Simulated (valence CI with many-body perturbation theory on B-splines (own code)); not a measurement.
## E1 line list for Og CV

Method: configuration interaction combined with many-body perturbation theory (CI+MBPT): four valence electrons over a frozen Dirac-Fock core [Ne], a basis of 11 s, 11 p, 10 d, 8 f, 5 g, 2 h functions for each j, with the one-electron correlation potential Σ1, the two-electron term Σ2, the three-electron term Σ3, Breit, model QED; selected CI, second order for the rest, scaled by the run's own slope (own B-spline code, finite nucleus).

The last digits are not significant, and no measured levels were compared; by estimate large intervals hold to a few tenths of a per cent, small ones and those within an open d or f shell to about a per cent. Among the levels kept, up to 900 cm⁻¹ of a level comes from second order outside the variational space, and about a tenth of that is noise between levels of different J, which matters for small intervals. The start configuration was taken from a lighter ion of the sequence.

Lines 151 to 200 of 571 in falling wavelength, among levels below 1000.26 Ry, chosen from the strongest by gf and those to the six lowest levels. Wavelengths and rates use the calculated energies. Electric multipoles are in the length gauge, E1 and E2 with the static RPA response of the core. Weak lines are less certain than strong ones. Lines between different terms over intervals too small for the method are left out, as are lines whose strength nearly cancels. The highest levels of a list are the least certain.

Levels are named by their leading jj configuration (3d3/2^4 stands for four electrons in 3d with j = 3/2), which in mixed levels can hold well under half, so a name can repeat and another be missing. Letters in brackets count levels of one name in rising energy.

```tsv
λ vac (nm)	Upper	Lower	A (s⁻¹)	log gf	Branch %
1.082	(3s 3p1/2 3p3/2 3d5/2) J=4 [c]	(3s 3p1/2 3p3/2^2) J=3	3.73e+12	-0.23	2.7
1.081	(3p1/2^2 3d5/2^2) J=4	(3p1/2^2 3p3/2 3d5/2) J=4	1.93e+12	-0.52	20.5
1.080	(3s^2 3d5/2^2) J=2	(3s^2 3p3/2 3d5/2) J=2	6.50e+12	-0.25	62.2
1.080	(3s 3p1/2 3d5/2^2) J=2 [a]	(3s 3p1/2 3p3/2 3d5/2) J=2 [a]	5.95e+12	-0.28	56.2
1.079	(3s^2 3d5/2^2) J=4	(3s^2 3p3/2 3d5/2) J=4	2.63e+12	-0.38	27.1
1.078	(3s 3p1/2 3d5/2^2) J=5	(3s 3p1/2 3p3/2 3d5/2) J=5	2.43e+12	-0.33	27.6
1.073	(3s 3p1/2 3d5/2^2) J=1 [a]	(3s 3p1/2 3p3/2 3d5/2) J=1 [a]	2.49e+12	-0.89	18.9
1.072	(3s 3p1/2 3d3/2 3d5/2) J=4 [c]	(3s 3p1/2 3p3/2 3d3/2) J=3 [b]	7.85e+11	-0.91	0.2
1.072	(3p1/2^2 3d5/2^2) J=2	(3s 3p1/2 3d3/2 3d5/2) J=2 [a]	2.54e+12	-0.66	24.4
1.071	(3s 3p1/2^2 3d5/2) J=2	(3s 3p1/2^2 3p3/2) J=2	5.97e+11	-1.29	11.7
1.071	(3s 3p1/2 3d5/2^2) J=4 [a]	(3s 3p1/2 3p3/2 3d5/2) J=4 [a]	2.56e+12	-0.40	25.3
1.052	(3s 3p1/2 3p3/2 3d5/2) J=3 [c]	(3s 3p1/2 3p3/2^2) J=2 [a]	7.50e+11	-1.06	0.3
0.7051	(3s 3p1/2^2 4p3/2) J=1	(3s 3p1/2^2 4s) J=0	4.02e+13	-0.05	20.2
0.6983	(3s^2 3p1/2 4d3/2) J=1	(3s^2 3p1/2 4p1/2) J=0	3.88e+13	-0.07	5.7
0.6967	(3s 3p1/2^2 4p3/2) J=2	(3s 3p1/2^2 4s) J=1	6.10e+13	0.35	35.7
0.6963	(3s^2 3p1/2 4p3/2) J=1	(3s^2 3p1/2 4s) J=1	2.15e+13	-0.33	13.7
0.6959	(3s^2 3p1/2 4p3/2) J=2	(3s^2 3p1/2 4s) J=1	6.22e+13	0.35	39.7
0.6948	(3s^2 3p1/2 4p3/2) J=1	(3s^2 3p1/2 4s) J=0	4.23e+13	-0.04	27.0
0.6919	(3s 3p1/2^2 4p3/2) J=1	(3s 3p1/2^2 4s) J=1	2.17e+13	-0.33	10.9
0.6867	(3s 3p1/2^2 4d3/2) J=2	(3s 3p1/2^2 4p1/2) J=1	5.90e+13	0.32	20.3
0.6860	(3s 3p1/2^2 4d3/2) J=1	(3s 3p1/2^2 4p1/2) J=0	4.12e+13	-0.06	18.1
0.6859	(3s 3p1/2^2 4d3/2) J=1	(3s 3p1/2^2 4p1/2) J=1	2.11e+13	-0.35	9.3
0.6847	(3s^2 3p1/2 4d3/2) J=2	(3s^2 3p1/2 4p1/2) J=1	6.10e+13	0.33	26.1
0.6819	(3s^2 3p1/2 4d3/2) J=1	(3s^2 3p1/2 4p1/2) J=1	2.12e+13	-0.35	3.1
0.3340	(3s^2 3p3/2^2) J=2	(3s^2 3p1/2 3d3/2) J=2	4.08e+10	-3.47	2.8
0.3316	(3s^2 3p3/2^2) J=2	(3s 3p1/2^2 3p3/2) J=1	5.07e+11	-2.38	34.3
0.3284	(3s^2 3p3/2^2) J=0	(3s 3p1/2^2 3p3/2) J=1	5.78e+11	-3.03	46.3
0.3278	(3s^2 3p3/2^2) J=2	(3s 3p1/2^2 3p3/2) J=2	2.25e+11	-2.74	15.2
0.2848	(3s 3p3/2 3d3/2^2) J=3 [a]	(3s^2 3d3/2^2) J=2	1.87e+13	-0.80	3.0
0.2845	(3s 3p1/2 3p3/2 3d3/2) J=2 [a]	(3s^2 3p1/2 3d3/2) J=2	6.00e+12	-1.44	23.3
0.2842	(3s 3p3/2^2 3d3/2) J=1 [a]	(3s^2 3p3/2 3d3/2) J=0	3.87e+13	-0.85	7.6
0.2841	(3s 3p3/2^2 3d3/2) J=1 [a]	(3s^2 3p3/2 3d3/2) J=1	2.59e+13	-1.03	5.1
0.2839	(3s 3p1/2 3p3/2^2) J=2 [a]	(3s^2 3p1/2 3p3/2) J=2	3.52e+11	-2.67	0.5
0.2838	(3s 3p3/2^2 3d3/2) J=3 [a]	(3s^2 3p3/2 3d3/2) J=2	7.82e+13	-0.18	24.4
0.2838	(3s 3p1/2 3p3/2 3d5/2) J=2 [a]	(3s^2 3p1/2 3d5/2) J=2	3.78e+13	-0.64	88.8
0.2836	(3s 3p3/2^2 3d3/2) J=2 [a]	(3s^2 3p3/2 3d3/2) J=1	6.36e+13	-0.42	13.2
0.2836	(3s 3p1/2 3p3/2 3d3/2) J=1 [a]	(3s^2 3p1/2 3d3/2) J=2	4.32e+12	-1.81	48.9
0.2832	(3p1/2 3p3/2^2 3d3/2) J=2 [b]	(3s 3p1/2 3p3/2 3d3/2) J=1 [d]	1.70e+13	-0.99	3.1
0.2831	(3s 3p3/2 3d3/2^2) J=1 [a]	(3s 3p1/2 3p3/2 3d3/2) J=0 [b]	2.93e+13	-0.98	5.6
0.2831	(3s 3p1/2 3p3/2^2) J=2 [a]	(3s^2 3p1/2 3p3/2) J=1	6.65e+13	-0.40	98.7
0.2830	(3p1/2 3p3/2^2 3d3/2) J=2 [a]	(3s 3p1/2 3p3/2 3d3/2) J=1 [b]	1.96e+13	-0.93	5.1
0.2829	(3s 3p1/2 3p3/2 3d3/2) J=3 [a]	(3s^2 3p1/2 3d3/2) J=2	5.71e+12	-1.32	53.9
0.2828	(3s 3p1/2 3p3/2 3d3/2) J=2 [c]	(3s^2 3p1/2 3d3/2) J=1	2.50e+13	-0.82	5.1
0.2828	(3s 3p1/2 3p3/2 3d3/2) J=2 [a]	(3s 3p1/2^2 3p3/2) J=1	1.52e+13	-1.04	59.1
0.2826	(3s 3p3/2 3d3/2^2) J=1 [a]	(3s 3p1/2 3p3/2 3d3/2) J=1 [d]	2.99e+13	-0.97	5.8
0.2826	(3p1/2 3p3/2^2 3d3/2) J=2 [c]	(3s 3p1/2 3p3/2 3d3/2) J=1 [d]	8.60e+13	-0.29	20.1
0.2825	(3p1/2 3p3/2^2 3d3/2) J=1 [a]	(3s 3p1/2 3p3/2 3d3/2) J=1 [b]	1.25e+14	-0.35	28.3
0.2823	(3p1/2 3p3/2^2 3d3/2) J=3 [a]	(3s 3p1/2 3p3/2 3d3/2) J=2 [c]	1.62e+13	-0.87	3.4
0.2823	(3p1/2 3p3/2^2 3d3/2) J=0	(3s 3p1/2 3p3/2 3d3/2) J=1 [c]	1.18e+14	-0.85	27.7
0.2823	(3s 3p3/2^2 3d3/2) J=4	(3s^2 3p3/2 3d3/2) J=3	1.36e+14	0.17	42.7
```

Task: How does gf follow from A for the line at 0.2848 nm?

Result: gf = 1.4992 × (2J+1)_upper × A / σ², with σ = 35115605 cm⁻¹ and 2J+1 = 7: gf = 0.159.

Cost: the calculation behind this took 2.1 min of wall time on one thread of Arm Neoverse V1. The host was shared, so the time is rough.
